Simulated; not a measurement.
Po65+, configuration [Ar] 3d1. All-electron calculation, Dirac Kohn-Sham, PBE, spin-unpolarised, spherical densities, finite nucleus; open shells fill j = l - 1/2 first; Fermi nuclear charge, rms radius 5.5628 fm. Program: a radial shooting solver on a logarithmic mesh with Libxc functionals.

Spin-orbit splittings of the eigenvalues, e(l+1/2) - e(l-1/2), with zeta = 2 splitting/(2l+1) and mean radii in bohr:

shell  occ.  splitting (eV)  zeta (eV)  <r> j=l-1/2  <r> j=l+1/2
2p        6            2492       1661      0.05251      0.06145
3p        6           646.5      431.0       0.1486       0.1624
3d        1           145.5      58.18       0.1388       0.1430
4p        0           247.9      165.2       0.2932       0.3119

Timing: the run behind this took 0.08 s (wall time) on one thread (processor not recorded).
